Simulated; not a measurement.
Calculated with an electronic-structure code (gas phase, PBE0-D4/def2-TZVP geometries, no zero-point term in ΔE). CBS: MP2 limit from def2 TZ/QZ plus the TZ coupled-cluster correction, frozen cores. Functionals use def2-TZVPP. For Br, Ga outer-core shells are correlated without core-valence functions, which leaves a few kJ/mol of doubt a bond. Scalar relativity is left out up to krypton. One conformer a species, not always the lowest.

`C[SiH2][O][ZnH]` + `[OH][Ga]([Br])[O][SiH3]` → `C[O][Ga]([Br])[O][SiH3]` + `[SiH3][O][ZnH]`  (substitution at a C–Si bond)

CCSD(T)/CBS gives +108.9 kJ/mol.

Another level gave +100.5 kJ/mol. Which?
A. BHLYP/def2-TZVPP
B. r2SCAN0/def2-TZVPP
C. PBE-D4/def2-TZVPP
D. HF/def2-TZVPP

A. BHLYP 100.5, PBE-D4 106.5, HF/def2-TZVPP 92.5, r2SCAN0 110.5 kJ/mol.

Largest T1 diagnostic among the species: 0.016.

At CCSD(T), def2-SVP lies −22.2 kJ/mol from the extrapolated value and def2-TZVPP −3.9 kJ/mol. Leaving LDA and LC-ωPBE aside and taking each functional with its dispersion term where it has one, the values, not all of them listed here, spread over 11.8 kJ/mol, from BLYP-D4 to PBE-QIDH. In def2-TZVPP, CCSD(T) changes the Hartree–Fock value by +12.5 kJ/mol (the triples alone add +0.9 kJ/mol) and MP2 changes it by +19.5 kJ/mol.

CCSD(T)/CBS has its own doubt, a few kJ/mol and more with outer-core shells, so smaller differences from it don't rank the levels.

Wall times of runs on species here (7 to 12 atoms): PBE-D4/def2-TZVPP single point (4 runs), 1.1 to 4.4 s each on 2 to 4 threads, plus one NVIDIA H100 GPU for one of the runs; PBE0-D4/def2-TZVP vibrational analysis (3 runs), 38 s to 2.3 min each on 2 to 4 threads, plus one NVIDIA H100 GPU for 2 of the runs. The processor was AMD EPYC 7R13 (where recorded). Some hosts and some GPUs were shared, so the times are rough. The program was a development build.
